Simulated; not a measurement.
Species: O II. Configuration: [He] 2s2 2p3.

All-electron calculation, non-relativistic Kohn-Sham, PBE, spin-unpolarised, spherical densities, point nucleus. Program: a radial shooting solver on a logarithmic mesh with Libxc functionals.

Energy parts (eV):
total: -2022.924
kinetic: 2017.935
electron-nucleus: -4692.237
Hartree: 864.290
exchange-correlation: -212.911

Orbitals (lengths in bohr, moments of r in powers of bohr):
orbital  occ.  eigenvalue (eV)    <r^2>
1s          2        -533.1284  0.05386
2s          2         -39.6118    1.416
2p          3         -24.4572    1.574

The highest occupied level is 2p at -24.457 eV. Summed over all electrons, <r^2> = 7.661 bohr^2, which gives a Langevin (diamagnetic) susceptibility term of -6.07 x 10^-6 cm^3/mol. For comparison, the ionisation energy in NIST's Atomic Spectra Database is 35.121 eV (measured). In exact Kohn-Sham theory the highest level is minus the ionisation energy, but local and semilocal functionals leave it too shallow, through self-interaction and a potential that decays too fast; potentials with the right tail come closer. The density falls to 0.001 e/bohr^3 at r = 2.88 bohr. Virial ratio -V/T = 2.00247. The electron density at the nucleus is 314.7 e/bohr^3.

Beside tabulated values, note that spin-unpolarised runs miss the spin-polarisation part of the exchange energy of open shells.

Run time: the calculation behind this took 0.03 s of wall time on one thread (processor not recorded).
